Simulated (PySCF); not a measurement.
How methods differ on the ionisation energy of Hs⁹⁶⁺

Hs⁹⁶⁺ [Ne] 3s2 (1S) → Hs⁹⁷⁺ [Ne] 3s1 (2S), as a difference of total energies. Computed with PySCF 2.14 in an uncontracted even-tempered set (16 s from 42 bohr⁻², ratio 2.5; 13 p from 55 bohr⁻², ratio 2.5; 4 d from 200 bohr⁻², ratio 2.7; 4 f from 290 bohr⁻², ratio 2.7), with the spin-free X2C one-electron Hamiltonian (Gaussian nucleus). Correlated levels: outer shells: 1s2 frozen; virtual orbitals above 40 to 60 times the deepest correlated orbital energy dropped. The calculations carry no spin-orbit coupling.

| method | ionisation energy (eV) |
| --- | --- |
| UHF | 18238.9 |
| LDA | 18245.0 |
| PBE | 18257.2 |
| PBE0 | 18252.9 |
| r2SCAN | 18239.7 |
| TPSS | 18250.9 |
| PBEsol | 18249.4 |
| MP2 (outer shells) | 18241.8 |
| SCS-MP2 (outer shells) | 18242.0 |

Problem. How much does correlation contribute at MP2 (outer shells)?

Solution. 18241.8 − (18238.9) = 2.9 eV, measured against UHF.

Breit and QED terms and the two-electron picture change are absent.

For comparison: 18200 ± 400 eV (theoretical estimate listed by NIST; NIST Atomic Spectra Database, ionization energies).
